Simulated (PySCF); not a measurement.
Job file and geometry (Å, from GFN2-xTB) of an NMR shielding run on `InChI=1S/C4H3FSe2/c1-3-6-2-4(5)7-3/h2H,1H2`, PySCF, GIAO PBE0/pcSseg-1 NMR shielding, non-relativistic, gas phase; density fitting, a coarse starting grid and PySCF grid level 2 are the driver's defaults:

```
$ OMP_NUM_THREADS=1 python probes_run.py task.json out

{"job": {"kind": "nmr", "xc": "PBE0", "basis": "pcSseg-1"}, "charge": 0, "multiplicity": 1}
C     -2.268089    -0.321158    -0.322324
C     -0.954678    -0.131963    -0.242072
Se     0.311910    -1.349921    -1.022735
C      1.797889    -0.352813    -0.453529
C      1.579936     0.764443     0.236880
F      2.569336     1.544322     0.687540
Se    -0.166406     1.370062     0.656767
H     -2.678248    -1.175630    -0.834082
H     -2.965580     0.368532     0.121970
H      2.782811    -0.711219    -0.703783
```

Q: What does the program print?

A: 
```
coarse grid: 48104 points
cycle   1  E = -5055.6503228732  dE = -8.329e-01  |g| = 1.081e+00  |ddm| = 3.723e+00
cycle   2  E = -5055.5652796873  dE =  8.504e-02  |g| = 1.024e+00  |ddm| = 1.087e+00
cycle   3  E = -5055.7038998213  dE = -1.386e-01  |g| = 3.344e-01  |ddm| = 9.904e-01
cycle   4  E = -5055.7289893224  dE = -2.509e-02  |g| = 9.181e-02  |ddm| = 3.462e-01
cycle   5  E = -5055.7305198592  dE = -1.531e-03  |g| = 2.400e-02  |ddm| = 9.067e-02
cycle   6  E = -5055.7306437202  dE = -1.239e-04  |g| = 4.893e-03  |ddm| = 2.379e-02
cycle   7  E = -5055.7306475468  dE = -3.827e-06  |g| = 2.239e-03  |ddm| = 6.333e-03
final grid: 98704 points
cycle   8  E = -5055.7306488735  dE =  2.697e-06  |g| = 3.796e-03  |ddm| = 6.451e-03
cycle   9  E = -5055.7306403869  dE =  8.487e-06  |g| = 6.623e-03  |ddm| = 1.077e-02
cycle  10  E = -5055.7306530414  dE = -1.265e-05  |g| = 3.436e-04  |ddm| = 6.778e-03
cycle  11  E = -5055.7306530661  dE = -2.468e-08  |g| = 4.319e-05  |ddm| = 3.175e-04
cycle  12  E = -5055.7306530664  dE = -3.538e-10  |g| = 2.005e-05  |ddm| = 6.064e-05
converged SCF energy = -5055.7306530664

GIAO shielding tensors (ppm)
atom      isotropic    diamagn.    paramagn.     s11        s22        s33       span
  0 C       71.500     249.206    -177.706    -46.647    101.819    159.328    205.975
  1 C       28.100     258.008    -229.908    -53.834     46.586     91.548    145.382
  2 Se    1201.601    2995.175   -1793.573    622.101   1087.012   1895.691   1273.591
  3 C       81.690     257.121    -175.431     -1.983    121.762    125.292    127.275
  4 C       25.746     250.692    -224.947    -53.391     32.766     97.862    151.252
  5 F      269.786     471.041    -201.255    162.692    289.182    357.484    194.791
  6 Se    1202.759    2995.201   -1792.442    579.223   1281.836   1747.220   1167.997
  7 H       25.896      29.376      -3.480     21.608     23.670     32.409     10.802
  8 H       25.889      29.446      -3.556     21.653     23.330     32.684     11.031
  9 H       26.164      28.725      -2.561     22.760     24.647     31.085      8.324
```

Relativistic effects, spin–orbit coupling among them, are left out; they matter for Se and for the light atoms bonded to it.

Size and cost of the density-fitted run: 182 basis functions, 29 s wall time on 1 thread of an Arm Neoverse V2, shared host; peak memory 0.89 GiB.
